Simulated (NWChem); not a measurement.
|  | SMILES | formula | geometry optimised at |
|---|---|---|---|
| A | NCC#CC | C4H7N | B3LYP/6-31G* (spherical d) |
| B | C=C/C=N/C | C4H7N | B3LYP/6-31G* (spherical d) |
| C | CN1C=CC1 | C4H7N | B3LYP/6-31G* (spherical d) |
| D | C(/C)=C\C#N | C4H5N | PBE0/def2-SVP |

Question: Rank by dipole moment, lowest first, as NWChem gives it at PBE/def2-TZVP. Flexible species stand in one conformer each, which need not be the lowest.

Answer: C (0.76 D), B (1.06 D), A (1.62 D), D (4.74 D)
